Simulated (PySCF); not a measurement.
# One molecule, a ladder of functionals, a line

Molecule: `BB(C)C`, C2H8B2.

Mapped SMILES: `[BH2:1][B:2]([CH3:3])[CH3:4]`; H(Xn) means a hydrogen on atom n.

GIAO shieldings (ppm, equivalent atoms averaged) in PySCF 2.14 on the PBE0-D3(BJ)/def2-SVP geometry, basis pcSseg-2, gas phase, non-relativistic:

```tsv
functional	exact exchange (%)	σ(B1)	σ(B2)	σ(C3/C4)
BLYP	0	-17.9	-15.9	163.1
BP86	0	-15.7	-12.4	166.3
PBE	0	-18.9	-14.8	166.5
B3LYP	20	-12.8	-10.7	167.5
PBE0	25	-11.3	-7.8	171.6
mPW1PW91	25	-10.0	-7.0	171.0
HF	100	14.6	15.2	180.7
```

Task: Fit each shielding as a line in the percentage of exact exchange.

Result: σ(B1) = -18.1 + 0.32 x (rms 1.2 ppm); σ(B2) = -14.8 + 0.30 x (rms 1.2 ppm); σ(C3/C4) = 165.8 + 0.15 x (rms 1.5 ppm). The functionals also differ in their semilocal parts, which the line can't hold; Hartree–Fock has no correlation at all.

Task: What does the line predict for BHandHLYP (50 %), and what does the run give?

Result: σ(B1): -2.1 predicted, -4.1 computed; σ(B2): 0.2 predicted, -2.1 computed; σ(C3/C4): 173.3 predicted, 172.9 computed ppm.

Time and hardware: 8 timed runs behind this (inputs of 12 atoms) took 12 to 32 s of wall time each (median 23 s), on one thread of Arm Neoverse V1 (where recorded). Of these: HF/pcSseg-2 NMR shielding, 12 s; BP86/pcSseg-2 NMR shielding, 32 s. The times give a sense of scale, and aren't a controlled comparison. Some hosts were shared with other jobs.
